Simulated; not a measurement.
Reactions of C$_{2}$H$_{7}$BN$_{2}$Si (`CB(N)[SiH2]C#N`).

Isolated molecules relaxed with PBE0-D4/def2-TZVP; ΔE leaves out vibrations. CCSD(T)/CBS is the MP2 limit (def2-TZVPP, def2-QZVPP) plus CCSD(T) − MP2 in def2-TZVPP, frozen cores. This one scheme is used for every species. Double bonds are as drawn, so ΔE can hold a change between cis and trans. Functionals use def2-TZVPP. B3LYP here is the variant with VWN-RPA as its local correlation; programs differ in this. def2 core potentials past Kr. For Ga, Te outer-core shells are correlated without core-valence functions, which leaves a few kJ/mol of doubt a bond. Scalar relativity is left out up to krypton. One conformer a species, not always the lowest.

```tsv
reaction	CCSD(T)/CBS(def2) (kJ/mol)
`CB(N)[SiH2]C#N` + ethane → `CC[SiH2]C#N` + `CBN`	-7
`CB(N)[SiH2]C#N` + `C#CCO` → `CB(N)[SiH2]O` + `C#CCC#N`	-96
`CB(N)[SiH2]C#N` + CH₄ → `CB(C)N` + `N#C[SiH3]`	-1
`CB(N)[SiH2]C#N` + `[PH2][GaH2]` → `CB(N)P` + `N#C[SiH2][GaH2]`	?
`CB(N)[SiH2]C#N` + `[CH3][GaH2]` → `CB(C)N` + `N#C[SiH2][GaH2]`	?
`CB(N)[SiH2]C#N` + `C#C[TeH]` → `C#C[SiH2]C#N` + `CB(N)[TeH]`	-118
`CB(N)[SiH2]C#N` + `[GaH3]` → `N#C[SiH2][GaH2]` + `CBN`	?
`CB(N)[SiH2]C#N` + `CCCCl` → `CB(N)CCl` + `CC[SiH2]C#N`	-38
`CB(N)[SiH2]C#N` + `C/N=C(/O)Cl` → `CB(N)[SiH2]Cl` + `C/N=C(/O)C#N`	-73
`CB(N)[SiH2]C#N` + H₂S → `CB(N)S` + `N#C[SiH3]`	-69
```

**Question.** Fill in the missing values. (An estimate is asked.)

**Answer.** The calculation gave: `CB(N)[SiH2]C#N` + `[PH2][GaH2]` → `CB(N)P` + `N#C[SiH2][GaH2]`: +14.2 kJ/mol; `CB(N)[SiH2]C#N` + `[CH3][GaH2]` → `CB(C)N` + `N#C[SiH2][GaH2]`: -34.4 kJ/mol; `CB(N)[SiH2]C#N` + `[GaH3]` → `N#C[SiH2][GaH2]` + `CBN`: -29.5 kJ/mol.

Largest T1 diagnostic: 0.014, for `[PH2][GaH2]`.

Wall-clock times of runs on species here (3 to 13 atoms): PBE0-D4/def2-TZVPP single point (25 runs), 0.25 to 4.9 s each; MP2/def2-QZVPP single point (19 runs), 8 to 52 s each; PBE0-D4/def2-TZVP relaxation (25 runs), 0.6 s to 2.6 min each; PBE0-D4/def2-TZVP vibrational analysis (19 runs), 1.7 s to 3.3 min each. They ran on 2 to 4 threads of various Arm Neoverse and Intel Xeon processors (where recorded). Some hosts were shared, and the program was a development build.
